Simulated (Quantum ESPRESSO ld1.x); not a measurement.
Question: All-electron atom: Fr9+ in [Xe] 4f14 5d10. All-electron calculation, non-relativistic Kohn-Sham, LDA (Slater exchange, VWN5 correlation), spin-unpolarised, spherical densities, point nucleus; relativity is left out, which matters for an element this heavy. Program: ld1.x of Quantum ESPRESSO 7.5. Some entries of the table are withheld. Estimate them.

orbital  occ.  eigenvalue (eV)  r(max) (bohr)
1s          2       -89457.924          0.012
2s          2       -15400.168          0.063
2p          6       -14874.685          0.049
3s          2        -3868.265          0.170
3p          6              (1)          0.160
3d         10        -3137.062          0.125
4s          2        -1007.741            (2)
4p          6         -893.098          0.370
4d         10         -679.860          0.358
4f         14         -386.997          0.310
5s          2         -288.305          0.785
5p          6         -246.145          0.817
5d         10         -173.765          0.892

Answer: 
(1) 3p eigenvalue (eV): -3613.813
(2) 4s r(max) (bohr): 0.373

Run time: the run behind this took 1.1 s of wall time on one thread (processor not recorded).
